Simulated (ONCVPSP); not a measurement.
Building the ONCV potential for Ca (Z = 20) (PBE, scalar-relativistic).

```json
{
 "Element": "calcium (Ca)",
 "Generator": "ONCVPSP 4.0.1",
 "Type": "optimised norm-conserving Vanderbilt (ONCV)",
 "Functional": "PBE",
 "Relativity": "scalar-relativistic",
 "Frozen core": "[Ne]",
 "Valence charge": "10",
 "Reference configuration": "3s2 3p6 4s2",
 "Partial waves": "3s+4s: rc 1.75 bohr, ncon 3, nbas 6, qcut 6.1 1/bohr, 2 projectors; 3p: rc 1.80 bohr, ncon 4, nbas 7, qcut 6.6 1/bohr, 2 projectors, debl 0.3 Ha; d scattering state at 0.18 Ha: rc 1.50 bohr, ncon 4, nbas 7, qcut 6.4 1/bohr, 2 projectors, debl 0.9 Ha",
 "Local potential": "polynomial inside 1.30 bohr (lpopt 5, dvloc0 0 Ha)",
 "Core correction": "Teter function, fcfact 4.75, rcfact 1.4"
}
```

In the p channel the program set the typed energies aside and used -1.029, 0.250 Ha. In the d channel the program set the typed energies aside and used 0.050, 0.950 Ha.

All-electron outer shells of the reference configuration (PBE, scalar-relativistic, ld1.x):

| shell | level (eV) | outermost node (bohr) | outermost maximum (bohr) |
| --- | --- | --- | --- |
| 3s | -47.09 | 0.45 | 0.99 |
| 3p | -28.01 | 0.42 | 1.04 |
| 4s | -3.77 | 1.43 | 3.42 |

What the tests gave:

```json
{
 "Cutoffs needed": "15 Ha and 18 Ha (the cutoffs (Ha) at which the residual kinetic energy of the hardest occupied pseudo-wave falls to 1 and 0.1 mHa per electron) The cutoffs count occupied waves only; projector 2 of the d channel, the hardest unoccupied one, needs 38 Ha at the loose tolerance.",
 "Ghost test": "no bound ghost flagged; no localised positive-energy state flagged",
 "Largest excitation error": "-2.3 meV (all-electron minus pseudo) for 3s2 3p6 4s0, out of 4 test configurations",
 "rms error of d²Exc/dni dnj": "1.73 mHa without and 1.47 mHa with the model core"
}
```

Generation and tests took about 2.6 s on one core of a shared server CPU.
